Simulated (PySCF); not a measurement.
One of the candidates below gave these computed data.

All candidates are C4H9FO2Si.

- NMR, other nuclei: isotropic shieldings of nuclei other than C and H, by class: 259 (1 O), 323 (1 O), 350 (1 F), 355 (1 Si) ppm [GIAO PBE0/pcSseg-1]
- 1H NMR: chemical shifts (computed TMS as zero) by class: 5.98 (1 H), 5.30 (1 H), 4.82 (1 H), 4.70 (1 H), 4.62 (1 H), 4.59 (1 H), 3.78 (3 H) ppm [GIAO PBE0/pcSseg-1]
- Dipole: 2.32 D [wB97X-D/def2-SVPD]
- 13C NMR: chemical shifts (computed TMS as zero) by class: 119.8 (1 C), 69.7 (1 C), 69.6 (1 C), 60.0 (1 C) ppm [GIAO PBE0/pcSseg-1]
- Rotational structure: rotational constants A, B, C: 3.661, 0.912, 0.793 GHz [GFN2-xTB]
- Triplet: lowest triplet excitation (Tamm–Dancoff): 6.49 eV [TDA wB97X-D/def2-SVPD]
- UV, strongest line: among the 8 lowest singlet transitions: S6 at 7.72 eV (161 nm, f = 0.073) [TDDFT wB97X-D/def2-SVPD]
- Polarisability: 82.0 au [wB97X-D/def2-SVPD]

Electronic properties: PySCF, gas phase, density fitting. Levels stand in brackets. Isolated species at its GFN2-xTB geometry (one conformer only). NMR values are class means; diastereotopic atoms form classes of their own.

Problem. Which candidate is it?
A. `OCC[SiH2]O/C=C\F`
B. `F[C@@H]1CC[C@H](O[SiH3])O1`
C. `CO[C@@H](F)[SiH]1COC1`

Solution. C. It is `CO[C@@H](F)[SiH]1COC1`. Numbering: `[CH3:1][O:2][C@@H:3]([F:4])[SiH:5]1[CH2:6][O:7][CH2:8]1`. Its formula, C4H9FO2Si, gives 1 degree of unsaturation: 1 ring and 0 π bonds in the structure found. 4 carbons fall into 4 classes; from least to most shielded: sp3 C–F carbon [C3] (119.8 ppm), ring sp3 carbon bound to oxygen [C6] (69.7 ppm), ring sp3 carbon bound to oxygen [C8] (69.6 ppm), methoxy carbon [C1] (60.0 ppm). Hydrogen classes from least to most shielded: 1 H on an sp3 C–F carbon, C3 (5.98 ppm), 1 H on an SiH silicon, Si5 (5.30 ppm), 1 H on an sp3 carbon bound to oxygen, C6 (4.82 ppm), 1 H on an sp3 carbon bound to oxygen, C8 (4.70 ppm), 1 H on an sp3 carbon bound to oxygen, C6 (4.62 ppm), 1 H on an sp3 carbon bound to oxygen, C8 (4.59 ppm), 3 H on a methoxy carbon, C1 (3.78 ppm, a mean of values up to 1.0 ppm apart in this geometry). The other shieldings belong to: 259 ppm, ether oxygen [O2]; 323 ppm, cyclic ether oxygen [O7]; 350 ppm, alkyl fluorine [F4]; 355 ppm, SiH silicon [Si5]. The optimised geometry has point group C1 and is an asymmetric top.

The others, at the same levels:
- `OCC[SiH2]O/C=C\F` fails: its computed 13C shifts are 143.3 (1 C), 134.5 (1 C), 62.9 (1 C), 21.8 (1 C) ppm, 1H shifts are 6.53 (1 H), 5.84 (1 H), 5.27 (2 H), 4.16 (2 H), 1.20 (2 H), 0.63 (1 H) ppm and lowest triplet excitation (Tamm–Dancoff) is 4.53 eV (against 6.49 eV).
- `F[C@@H]1CC[C@H](O[SiH3])O1` fails: its computed 13C shifts are 119.5 (1 C), 105.6 (1 C), 38.1 (1 C), 35.2 (1 C) ppm, 1H shifts are 6.32 (1 H), 5.75 (1 H), 4.86 (3 H), 2.49 (1 H), 2.26 (1 H), 2.25 (1 H), 1.86 (1 H) ppm and rotational constant A is 2.744 GHz (against 3.661 GHz).

Each candidate is one conformer, not necessarily the lowest. The conformers computed, where there is a choice (atom-mapped SMILES and torsion angles):
- `[CH3:1][O:2][C@@H:3]([F:4])[SiH:5]1[CH2:6][O:7][CH2:8]1`: C1–O2–C3–F4 68°, O2–C3–Si5–C6 163°

The conformers of `OCC[SiH2]O/C=C\F` and `F[C@@H]1CC[C@H](O[SiH3])O1` aren't listed.

Run times: 6 timed runs behind this (inputs of 17 atoms) needed 32 s to 2.3 min of wall time each (median 78 s), on one thread of Arm Neoverse V1 or Intel Xeon at 2.5 GHz. Of these: PBE0/pcSseg-1 NMR shielding (3 runs), 32 to 79 s each; TDDFT wB97X-D/def2-SVPD (2 runs), 77 s to 2.3 min each. The times give a sense of scale, and aren't a controlled comparison. The hosts were shared with other jobs, which can slow a run.
